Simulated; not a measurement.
PBE against CCSD(T) for BaF. Each level is taken at its own relaxed geometries (where no basis is named, def2-TZVP with def2 ECPs; correlated levels with the program's default frozen cores; DFT functionals carry a dispersion term only where D3 is named).

The structure compared is the lowest at CCSD(T) among those that both levels reach and that pass the checks made (modes over 15 cm⁻¹, clear bonding, no singlet with degenerate open orbitals and, where defined, T1 under 0.022 for singlets or 0.03 for open shells and <S²> within 0.1 of the pure value). Its geometry at PBE:

```xyz
2

Ba    -0.5377    -0.5069    -0.7860
F      0.5377     0.5069     0.7860
```
Charge 0, spin multiplicity 2.

```csv
quantity,PBE,r2SCAN,B3LYP (VWN5),PBE0,CCSD(T)
mean F–Ba bond of the doublet (Å),2.158,2.165,2.169,2.149,[?]
highest mode of the doublet (cm⁻¹),469,472,465,476,[?]
```

### Question
Estimate the withheld CCSD(T) values from the levels shown.

### Answer

- mean F–Ba bond of the doublet (Å), CCSD(T): 2.176
- highest mode of the doublet (cm⁻¹), CCSD(T): 461

PBE − CCSD(T): mean F–Ba bond of the doublet (Å) -0.018; highest mode of the doublet (cm⁻¹) +8.

Open shells are unrestricted. CCSD(T) started from a stationary point reached with PBE0/def2-TZVP with def2 ECPs. Multiplicity 4 is left out (unconverged or unlike at the two levels, or too high above the lowest end found). The multiplicity alone is fixed; the levels may sit in different spatial states. 

CCSD(T) is a level with limits of its own, so these are differences from it and not errors. Differences are taken before rounding.
Like structures have the same bonds, angles within 12° and torsions within 30°; open shells and d-metal species must also agree within 0.045 Å and 12 % in the top mode, and such a diatomic may not be both longer by over 0.015 Å and stiffer by over 3 % at one level, to screen out the grossest mismatches of electronic state.
Spin–orbit coupling is left out, which matters for heavy atoms.
CCSD(T): Frozen orbitals beyond the core potentials: 1.
Bonds are judged by distance (1.2 times the sum of covalent radii, 1.32 for bridging hydrogen, 1.5 where pieces are held stiffly; atoms across a flat four-ring of two O, N, S or halogen bridges, and doubly bridged s-block atoms, are not joined).
